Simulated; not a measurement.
Reactions of `OC(Cl)=[CH][GaH2]`.

Computed with an electronic-structure code on PBE0-D4/def2-TZVP structures; ΔE is electronic, products minus reactants. CBS: MP2 limit from def2 TZ/QZ plus the TZ coupled-cluster correction, frozen cores. This one scheme is used for every species, atoms too. Double bonds are as drawn, so ΔE can hold a change between cis and trans. Functionals use def2-TZVPP. Open shells (•) are unrestricted, without spin–orbit coupling. Spin–orbit coupling would lower the free atoms: a little for C, Cl, O; clearly for Ga. Elements past krypton have def2 core potentials. Bonds to Ga, I are less sure, by a few kJ/mol each and by 10 to 20 or more in all where they break to atoms, as the def2 sets lack core-valence functions. Scalar relativity is left out up to krypton. Each species was taken in one conformer, which may not be the lowest. Close contacts that the SMILES don't draw, and that count in the energies: Ga···S 2.53 Å in `S[PH][GaH2]`.

| reaction | ωB97X-V (kcal/mol) | CCSD(T)/CBS(def2) (kcal/mol) |
| --- | --- | --- |
| `O/C(Cl)=[CH]/[GaH2]` + H₂ → `C=C(O)Cl` + `[GaH3]` | -0.6 | 2.1 |
| `O/C(Cl)=[CH]/[GaH2]` + `PS` → `S[PH][GaH2]` + `C=C(O)Cl` | -8.8 | -10.3 |
| `O/C(Cl)=[CH]/[GaH2]` + CH₃OH → `CO/C=C(\O)Cl` + `[GaH3]` | 21.0 | 24.9 |
| `O/C(Cl)=[CH]/[GaH2]` + `BCl` → `Cl[BH][GaH2]` + `C=C(O)Cl` | 8.0 | 8.7 |
| `O/C(Cl)=[CH]/[GaH2]` + `F[SiH2]N[SiH3]` → `F[SiH2][N]([SiH3])[GaH2]` + `C=C(O)Cl` | -10.2 | -10.7 |
| `O/C(Cl)=[CH]/[GaH2]` + HI → `[GaH2][I]` + `C=C(O)Cl` | -29.4 | -28.9 |
| `O/C(Cl)=[CH]/[GaH2]` + CH₄ → `C/C(O)=[CH]/[GaH2]` + HCl | -7.4 | -8.0 |
| `O/C(Cl)=[CH]/[GaH2]` + `[SiH3]CS` → `[SiH3]C[S][GaH2]` + `C=C(O)Cl` | -19.2 | -19.5 |
| `O/C(Cl)=[CH]/[GaH2]` → 2 C• + Cl• + Ga• + 4 H• + O• | 738.5 | 737.5 |

Largest T1 diagnostic: 0.014, for `S[PH][GaH2]`.

Wall times of runs on species here (2 to 12 atoms): PBE0-D4/def2-TZVPP single point (19 runs), 0.05 to 13 s each on 2 to 4 threads, plus one NVIDIA H100 GPU for one of the runs; PBE0-D4/def2-TZVP vibrational analysis (15 runs), 0.15 s to 2 min each on 2 to 4 threads, plus one NVIDIA H100 GPU for one of the runs. They ran on various AMD EPYC, Arm Neoverse and Intel Xeon processors (where recorded). Some hosts and some GPUs were shared, and the program was a development build.
